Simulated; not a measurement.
Isoelectronic series with 11 electrons, all held in the configuration [Ne] 3s1, which need not be the ground one along the series. Calculated with a radial shooting solver on a logarithmic mesh with Libxc functionals: Dirac Kohn-Sham, LDA (Slater exchange, Perdew-Wang correlation), spin-unpolarised, spherical densities, finite nucleus; Fermi nuclear charge, rms radius of each element as measured or else 0.836 A^(1/3) + 0.57 fm. Total energies (hartree) and mean radii <r> (bohr):

| ion | E (hartree) | 3s1/2 | 2p3/2 | 2p1/2 |
|---|---|---|---|---|
| S5+ | -390.89476 | 1.411 | 0.4390 | 0.4367 |
| Sc10+ | -724.69114 | 0.9073 | 0.3036 | 0.3011 |
| Fe15+ | -1164.16404 | 0.6719 | 0.2323 | 0.2294 |
| Ga20+ | -1710.97773 | 0.5335 | 0.1881 | 0.1847 |
| Kr25+ | -2367.27478 | 0.4418 | 0.1579 | 0.1542 |
| Nb30+ | -3135.70931 | 0.3763 | 0.1361 | 0.1318 |
| Pd35+ | -4019.50175 | 0.3270 | 0.1194 | 0.1147 |
| Sb40+ | -5022.52715 | 0.2885 | 0.1064 | 0.1012 |
| Ba45+ | -6149.4057 | 0.2574 | 0.09580 | 0.09011 |
| Pm50+ | -7405.6489 | 0.2318 | 0.08709 | 0.08089 |
| Dy55+ | -8797.7677 | 0.2103 | 0.07977 | 0.07304 |
| Lu60+ | -10333.6505 | 0.1919 | 0.07353 | 0.06625 |
| Os65+ | -12022.7645 | 0.1759 | 0.06815 | 0.06030 |
| Tl70+ | -13876.4355 | 0.1618 | 0.06345 | 0.05501 |
| Rn75+ | -15908.1854 | 0.1493 | 0.05931 | 0.05025 |
| Pa80+ | -18135.8595 | 0.1380 | 0.05563 | 0.04592 |
| Cm85+ | -20579.8704 | 0.1278 | 0.05235 | 0.04195 |
| Md90+ | -23267.6007 | 0.1184 | 0.04938 | 0.03825 |
| Sg95+ | -26233.3547 | 0.1098 | 0.04670 | 0.03477 |
| Rg100+ | -29521.6929 | 0.1017 | 0.04425 | 0.03147 |
| Lv105+ | -33192.6949 | 0.09406 | 0.04202 | 0.02830 |

Run times: 21 timed runs behind this needed 0.07 to 0.08 s of wall time each (median 0.07 s), on one thread (processor not recorded).
